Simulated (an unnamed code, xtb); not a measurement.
One start, two levels: [HfCl3]+ (intended: SMILES [Cl][Hf+]([Cl])[Cl]), positions of Hf1 and Cl4 exchanged.

```xyz
4

Hf    -1.1698    -1.6451     0.1298
Cl     0.1690     0.9299    -1.7914
Cl     1.4726     0.2488     1.3660
Cl    -0.4718     0.4663     0.2957
```
Charge +1, spin multiplicity 1.

With GFN2-xTB in xtb the first stationary point (minimum) lies 114.6 kcal/mol below the start; it rearranges (formed Cl3–Cl4); point group Cs.

Task: What does PBE0/def2-TZVP with def2 ECPs, restricted in the unnamed code give from the same start?

Result: A different structure: the first stationary point (minimum) lies 262.9 kcal/mol below the start; the intended bonds are there; point group C3v.
Bond lengths (Å): Hf1–Cl2 2.256, Hf1–Cl3 2.256, Hf1–Cl4 2.256; angles (°): Cl2–Hf1–Cl3 109.3, Cl2–Hf1–Cl4 109.2, Cl3–Hf1–Cl4 109.2. Spin–orbit coupling is left out, which matters for heavy atoms. Bonds are judged by distance (1.2 times the sum of covalent radii, 1.32 for bridging hydrogen, 1.5 where pieces are held stiffly; atoms across a flat four-ring of two O, N, S or halogen bridges, and doubly bridged s-block atoms, are not joined).
